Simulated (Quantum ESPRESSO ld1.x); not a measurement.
Values are calculated unless marked as measured or tabulated.
Species: Cf58+. Configuration: [Kr] 4d4. Code: ld1.x of Quantum ESPRESSO 7.5. Model: scalar-relativistic Kohn-Sham, revPBE, spin-unpolarised, spherical densities, point nucleus.

Normalised radial functions P(r) = r R(r), r in bohr:

```
   r/bohr * 3d, o 4d (the largest magnitude, 2.89, reaches the edge; | marks zero, & curves that meet)
 0.001887                             &
 0.002704                             &
 0.003845                             &
 0.005511                             &
 0.007836                             &
  0.01114                             o*
  0.01597                             |o*
  0.02271                             | o *
  0.03255                             |    o  *
  0.04628                             |        o    *
  0.06634                             |           o         *
  0.09433                             |           o              *
   0.1352                             |  o                     *
   0.1922                 o           |              *
   0.2756         o                   |    *
   0.3918                o            |*
   0.5616                          o  *
   0.7985                             &
```

3d: eigenvalue -7460.0 eV, 0 radial nodes, <r> = 0.125 bohr, 90 % of the charge inside 0.193 bohr. 4d: eigenvalue -3667.3 eV, 1 radial node at r = 0.146 bohr, <r> = 0.281 bohr, 90 % of the charge inside 0.409 bohr.

Run time: the calculation behind this took 0.78 s of wall time on one thread of Intel Xeon at 2.6 GHz. The host was shared with other jobs.
